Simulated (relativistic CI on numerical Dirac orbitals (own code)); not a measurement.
# Rn I: computed level list

Method of calculation: Dirac-Coulomb-Breit CI, KLI orbitals optimised for each configuration, model QED (radiative potential, 1s self-energy scaled to tabulated hydrogen-like ionisation energies), valence Slater integrals scaled by 0.85, P86 correlation energy added to each configuration (own radial code, finite nucleus).

Configuration list (outside the closed core [Xe] 4f14 5d10 6s2): 6p6, 6p5.7s, 6p5.7p, 6p5.6d, 6p5.8s, 6p5.8p, 6p5.7d, 6p5.5f, 6p5.8d, 6p5.6f, 6p5.5g, 6p5.7f, 6p5.8f. Double excitations out of closed p, d and f shells are left out; levels of such configurations are missing from the list, as are those of other unlisted configurations, and high levels can miss mixing partners.

```
No.  Configuration  Term  J  E (cm⁻¹)    %  Next component (%)  jj configuration (%)
  1            6p6    1S  0       0.0  100                              closed (100)
  2         6p5.7s   3P°  2   55520.0   99        1 6p5.6d 3P°       6p3/2^3 7s (99)
  3         6p5.7s   1P°  1   57123.3   63              36 3P°       6p3/2^3 7s (98)
  4         6p5.7p    3S  1   66268.8   62               36 3P    6p3/2^3 7p1/2 (76)
  5         6p5.7p    3D  2   66838.9   50               41 1D    6p3/2^3 7p1/2 (98)
  6         6p5.7p    3D  3   67662.6  100                       6p3/2^3 7p3/2 (100)
  7         6p5.7p    1P  1   68048.4   65               16 3D    6p3/2^3 7p3/2 (76)
  8         6p5.7p    3P  2   68417.5   74               25 1D    6p3/2^3 7p3/2 (98)
  9         6p5.6d   3P°  0   69100.3   96        2 6p5.7d 3P°    6p3/2^3 6d3/2 (96)
 10         6p5.7p    1S  0   69311.1   64               35 3P    6p3/2^3 7p3/2 (98)
 11         6p5.6d   3P°  1   69891.8   81              11 3D°    6p3/2^3 6d3/2 (69)
 12         6p5.6d   3F°  4   70387.0   99        1 6p5.7d 3F°    6p3/2^3 6d5/2 (99)
 13         6p5.6d   3P°  2   70816.9   51              22 1D°    6p3/2^3 6d5/2 (85)
 14         6p5.6d   3F°  3   71312.2   55              38 1F°   6p3/2^3 6d3/2 (100)
 15         6p5.6d   3D°  3   71959.5   69              28 1F°   6p3/2^3 6d5/2 (100)
 16         6p5.6d   1D°  2   72035.7   40              34 3D°    6p3/2^3 6d3/2 (88)
 17         6p5.6d   1P°  1   73196.2   44              31 3D°    6p3/2^3 6d5/2 (50)
 18         6p5.8s   3P°  2   73788.0   95        2 6p5.6d 3P°       6p3/2^3 8s (95)
 19         6p5.8s   1P°  1   74354.7   54              28 3P°       6p3/2^3 8s (81)
 20         6p5.8p    3S  1   77198.3   60               38 3P    6p3/2^3 8p1/2 (77)
 21         6p5.8p    3D  2   77377.1   49               41 1D    6p3/2^3 8p1/2 (98)
 22         6p5.8p    3D  3   77635.6  100                       6p3/2^3 8p3/2 (100)
 23         6p5.7d   3P°  0   77653.5   94        3 6p5.6d 3P°    6p3/2^3 7d3/2 (94)
 24         6p5.8p    1P  1   77776.4   66               15 3D    6p3/2^3 8p3/2 (77)
 25         6p5.8p    3P  2   77896.1   74               25 1D    6p3/2^3 8p3/2 (98)
 26         6p5.7d   3P°  1   77987.7   79              15 3D°    6p3/2^3 7d3/2 (74)
 27         6p5.7d   3F°  4   78114.1   98        1 6p5.8d 3F°    6p3/2^3 7d5/2 (98)
 28         6p5.7d   3P°  2   78351.0   50              27 1D°    6p3/2^3 7d5/2 (90)
 29         6p5.8p    1S  0   78435.9   65               34 3P    6p3/2^3 8p3/2 (98)
 30         6p5.7d   3F°  3   78620.2   57              28 1F°    6p3/2^3 7d3/2 (97)
```

Energies count from the lowest computed level; ° marks odd parity. Filled j subshells are mostly left out of the jj labels.

The mean weight of the leading LS term, summed over parents, in these 30 levels is 72 %, and that of the leading jj configuration (from the same eigenvectors) 90 %, so jj coupling describes them better and the LS labels are nominal.

Correlation outside the listed configurations is missing or only estimated: errors of thousands of cm⁻¹ between configurations and terms are usual at this charge. Rates and lifetimes follow the computed energies and can be off by large factors. The fine structure of a lone outer electron comes out too small, for d and f at times inverted, and misplaced configurations move strength between like terms. 9 of the 10 excited levels that our extract of the measured tables holds in this range could be paired (the sources list more); they are missed by 539 cm⁻¹ on average and 1194 at most, and levels without a partner can miss by more.

LS names give the leading component of a level, which can be under half, so a name can repeat, a term be missing and a line seem to break the LS rules.

Run time: the run behind this needed 2.1 s of wall time on one thread of Arm Neoverse V2. The host was shared with other jobs, which can slow a run.
